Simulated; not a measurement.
Values are calculated unless marked as measured or tabulated.
Sn2+, configuration [Kr] 4d8 5s2 5p2 (not the ground configuration).

Code: a radial shooting solver on a logarithmic mesh with Libxc functionals. Model: scalar-relativistic Kohn-Sham, PBEsol, spin-polarised, spherical densities, finite nucleus; open shells are filled with parallel spins first (spin-orbit coupling, left out, can overturn this in heavy ions); Fermi nuclear charge, rms radius 4.6519 fm.

Energy parts (eV):
part                       energy
total                 -167932.701
kinetic                175320.602
electron-nucleus      -404648.423
Hartree                 65768.883
exchange-correlation    -4373.762

Orbitals (lengths in bohr, moments of r in powers of bohr; <r^-3> diverges for s and p1/2):
| orbital | occ. | eigenvalue (eV) | <r^4> | <r^-3> |
|---|---|---|---|---|
| 1s up | 1 | -29031.77 | 3.411e-06 | - |
| 1s down | 1 | -29031.69 | 3.411e-06 | - |
| 2s up | 1 | -4413.480 | 0.0005932 | - |
| 2s down | 1 | -4412.881 | 0.0005932 | - |
| 2p up | 3 | -3966.412 | 0.0004266 | 4693 |
| 2p down | 3 | -3965.915 | 0.0004265 | 4693 |
| 3s up | 1 | -879.3766 | 0.02651 | - |
| 3s down | 1 | -878.9990 | 0.02647 | - |
| 3p up | 3 | -733.3305 | 0.02803 | 869.6 |
| 3p down | 3 | -732.9068 | 0.02798 | 869.5 |
| 3d up | 5 | -508.4500 | 0.02546 | 119.7 |
| 3d down | 5 | -507.8655 | 0.02540 | 119.7 |
| 4s up | 1 | -167.0821 | 0.8153 | - |
| 4s down | 1 | -165.0264 | 0.8144 | - |
| 4p up | 3 | -122.3191 | 1.149 | 162.5 |
| 4p down | 3 | -120.2472 | 1.148 | 162.6 |
| 4d up | 5 | -56.7659 | 2.745 | 16.22 |
| 4d down | 3 | -54.6749 | 2.733 | 16.25 |
| 5s up | 1 | -32.2062 | 32.90 | - |
| 5s down | 1 | -29.9991 | 33.98 | - |
| 5p up | 2 | -22.4904 | 63.34 | 19.76 |
| 5p down | 0 | -20.3741 | 69.30 | 19.25 |

The highest occupied level is 5p up at -22.490 eV. Spin moment in Bohr magnetons: 4. The spin density at the nucleus is -2.040 e/bohr^3 (1s -0.362, 2s -1.147, 3s 0.171, 4s -0.602, 5s -0.100). Summed over all electrons, <r^2> = 41.65 bohr^2, which gives a Langevin (diamagnetic) susceptibility term of -33 x 10^-6 cm^3/mol. The density falls to 0.001 e/bohr^3 at r = 3.99 bohr. The electron density at the nucleus is 1.963e+05 e/bohr^3 (large components only).

Cost: the run behind this took 0.27 s of wall time on one thread (processor not recorded).
